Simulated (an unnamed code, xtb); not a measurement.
# Ligand exchange: C2H4O2 + C2H7BO → CH2O2 + C3H9BO

Species: C2H4O2 (acetic acid) `CC(=O)O`, singlet; C2H7BO `CCBO`, singlet; CH2O2 (formic acid) `O=CO`, singlet; C3H9BO `CCB(C)O`, singlet. The partners trade CH3 for H: C–CH3 and B–H bonds give way to C–H and B–CH3.

Shapes, held fixed at every level: PBE0-D4/def2-TZVP. Flexible molecules stand in one conformer, not always the lowest. Programs: unnamed code, xtb 6.7.1. The zero-point and thermal change to 298 K, harmonic and unscaled (PBE0-D4/def2-TZVP), is +1.1 kJ/mol.

Task: Estimate ΔH(298 K) of this reaction.

Result: The highest level, CCSD(T)/CBS estimate, gives ΔH(298 K) = -21.9 kJ/mol; the levels span -43.3 to -18.6. The column of differences is taken from that level and isn't an error. No measured value is set beside it here. The CBS estimate extrapolates MP2 from def2-TZVPP and def2-QZVPP and adds CCSD(T) − MP2 in the triple-zeta set, cores frozen.

| level | kind | ΔH(298 K) (kJ/mol) | less CCSD(T)/CBS estimate |
| --- | --- | --- | --- |
| GFN1-xTB | semi-empirical | -43.3 | -21.4 |
| SPW92/def2-TZVPP | LDA | -24.4 | -2.5 |
| r2SCAN-D4/def2-TZVPP | meta-GGA | -23.2 | -1.3 |
| BHLYP-D4/def2-TZVPP | global hybrid | -18.8 | +3.1 |
| wB97X-V/def2-TZVPP | range-separated hybrid | -19.1 | +2.8 |
| CCSD(T)/def2-SVP | coupled cluster or CI | -19.1 | +2.8 |
| CCSD/def2-SVP | coupled cluster or CI | -18.6 | +3.3 |
| CCSD/def2-TZVPP | coupled cluster or CI | -21.2 | +0.7 |
| CCSD(T)/CBS estimate | coupled cluster or CI | -21.9 | 0.0 |

Timing: PBE0-D4/def2-TZVP vibrational analysis in the unnamed code (4 runs, 5 to 14 atoms), 43 s to 4 min each on 2 to 4 threads. Each time covers all that its run computed. Some hosts were shared, and the unnamed code was a development build.
